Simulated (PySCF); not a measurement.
Spectra and structures to be paired. Method: PySCF, TDDFT CAM-B3LYP/def2-SVPD, vertical, gas phase, core orbitals frozen in the response, def2 core potentials past Kr. Geometries: PBE0-D3(BJ)/def2-SVP; one conformer of each isolated species. Triplets are in the Tamm–Dancoff approximation. Atoms past krypton carry core potentials; spin–orbit coupling is left out.

A. `[H][In]([H])([H])<-[As](C)(C)C`
B. `[PH3]->[Pt]<-[PH3]`
C. `FC(F)(F)c1ccsc1`
D. `[SiH3]C[C@H]1CBCCC1`
E. `O(B(OC)OC)C`

Lowest singlet levels (six at most, fewer where fewer were computed) with oscillator strengths:

1. 7.64 eV (f 0.000 summed over 2 states); 8.53 eV (f 0.057); 8.60 eV (f 0.003); 8.61 eV (f 0.004); 8.81 eV (f 0.001 summed over 2 states); 8.87 eV (f 0.001); T1 7.51 eV
2. 3.68 eV (f 0.000 summed over 2 states); 3.73 eV (f 0.001 summed over 2 states); 4.37 eV (f 0.275 summed over 2 states); 4.76 eV (f 0.000); 4.81 eV (f 0.000 summed over 2 states) [of 10 roots; the last level is left out, as the window may have cut its degenerate partner]; T1 3.39 eV
3. 5.86 eV (f 0.075); 5.99 eV (f 0.081); 6.53 eV (f 0.001); 6.62 eV (f 0.002); 7.15 eV (f 0.001); 7.47 eV (f 0.015); T1 3.84 eV
4. 5.79 eV (f 0.002); 5.99 eV (f 0.002); 7.48 eV (f 0.001); 7.71 eV (f 0.023); 7.87 eV (f 0.012); 8.00 eV (f 0.008); T1 5.32 eV
5. 6.38 eV (f 0.001 summed over 2 states); 6.87 eV (f 0.032); 6.87 eV (f 0.149 summed over 2 states); 6.99 eV (f 0.117 summed over 2 states); 7.10 eV (f 0.084); 7.12 eV (f 0.258) [of 10 roots; the last level is left out, as the window may have cut its degenerate partner]; T1 5.96 eV

Problem. Match each spectrum to its molecule.

Solution. 1 = E, 2 = B, 3 = C, 4 = D, 5 = A.
- A: S1 at 6.38 eV, HOMO-1/HOMO→LUMO+1 (≥80%); Löwdin shares by element: HOMO (one of a set within 0.03 eV) hydrogen 52% or more, indium 41%; LUMO indium 32%, carbon 25% (atoms not listed hold the other 43%); HOMO -8.61 and LUMO 0.67 eV.
- B: S1 at 3.68 eV, HOMO-2/HOMO-1→LUMO/LUMO+1 (≥91%); for S1 the Löwdin share of platinum is 98% in HOMO-2 and 40% in LUMO; HOMO -6.95 and LUMO 0.46 eV.
- C: S1 at 5.86 eV, HOMO→LUMO (75%), HOMO-1→LUMO (17%); Löwdin shares by element: HOMO carbon 86% or more; LUMO carbon 56% or more, sulfur 23% (atoms not listed hold the other 20%); HOMO -8.84 and LUMO 0.02 eV.
- D: S1 at 5.79 eV, HOMO→LUMO (72%), HOMO-2→LUMO (17%); Löwdin shares by element: HOMO carbon 33% or more, boron 11% (atoms not listed hold the other 56%); LUMO boron 46%, carbon 24% or more, hydrogen 8% or more (atoms not listed hold the other 22%); HOMO -9.27 and LUMO 0.32 eV.
- E: S1 at 7.64 eV, HOMO-1/HOMO→LUMO (≥89%); Löwdin shares by element: HOMO (one of a set within 0.03 eV) oxygen 64% or more, carbon 16% or more (atoms not listed hold the other 21%); LUMO boron 48%, carbon 20% (atoms not listed hold the other 31%); HOMO -9.66 and LUMO 0.94 eV.
C and D have S1 within 0.07 eV of each other; their strongest listed levels stand at 5.99 eV (f 0.081) and 7.71 eV (f 0.023).

A slash joins orbitals within 0.01 eV of each other, whose weights are summed (≥ marks a lower bound).

Run times: 5 timed runs behind this (TDDFT CAM-B3LYP/def2-SVPD; inputs of 9 to 23 atoms) took 13 s to 21 min of wall time each (median 2.6 min), on one thread of Arm Neoverse V1 or Intel Xeon at 2.5 GHz (where recorded). Some hosts were shared with other jobs.
